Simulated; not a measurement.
Ds I, configuration [Rn] 5f14 6d9 7s1 (a chosen configuration; the ground configuration is not known). Calculated with a radial shooting solver on a logarithmic mesh with Libxc functionals: scalar-relativistic Kohn-Sham, SCAN, spin-polarised, spherical densities, finite nucleus; open shells are filled with parallel spins first (spin-orbit coupling, left out, can overturn this in heavy ions); meta-GGA in the generalised Kohn-Sham scheme; Fermi nuclear charge, rms radius 6.05 fm (estimated from 0.836 A^(1/3) + 0.57 fm). Some entries of the table are withheld. Estimate them.

orbital,occ.,eigenvalue (Ry),<1/r> (bohr^-1),<r> (bohr)
1s up,1,-13457.17,178.5,0.01015
1s down,1,-13457.17,178.5,0.01015
2s up,1,-2717.953,42.20,0.04260
2s down,1,-2717.951,42.20,0.04260
2p up,3,-2068.419,30.61,0.04255
2p down,3,-2068.417,30.61,0.04255
3s up,1,-725.6566,15.11,0.1110
3s down,1,-725.6556,15.11,0.1110
3p up,3,-551.4955,11.97,0.1201
3p down,3,-551.4944,11.97,0.1201
3d up,5,-441.2286,10.80,0.1108
3d down,5,-441.2266,10.80,0.1108
4s up,1,-205.3529,6.600,0.2370
4s down,1,-205.3500,6.600,0.2370
4p up,3,-148.8745,5.431,0.2644
4p down,3,-148.8722,5.431,0.2644
4d up,5,-106.7070,4.861,0.2732
4d down,5,-106.7039,4.861,0.2732
4f up,7,-67.04931,4.501,0.2602
4f down,7,-67.04590,4.501,0.2602
5s up,1,-51.89307,3.105,0.4708
5s down,1,-51.88872,3.104,0.4708
5p up,3,-33.30841,2.565,0.5414
5p down,3,-33.30600,2.565,0.5414
5d up,5,-18.07063,2.190,0.6124
5d down,5,-18.06656,2.190,0.6123
6s up,1,(1),1.387,0.9792
6s down,1,(2),1.389,0.9787
5f up,7,(3),(4),0.7516
5f down,7,(5),(6),0.7506
6p up,3,-3.88223,1.057,1.235
6p down,3,-3.84946,1.057,1.235
7s up,1,-0.62623,0.4750,2.659
6d up,5,-0.45482,0.6700,1.943
6d down,4,-0.40270,0.6769,1.923

Answer. 
(1) 6s up eigenvalue (Ry): -8.62052
(2) 6s down eigenvalue (Ry): -8.59639
(3) 5f up eigenvalue (Ry): -4.12076
(4) 5f up <1/r> (bohr^-1): 1.731
(5) 5f down eigenvalue (Ry): -4.10899
(6) 5f down <1/r> (bohr^-1): 1.733

The run behind this took 0.44 s (wall time) on one thread (processor not recorded).
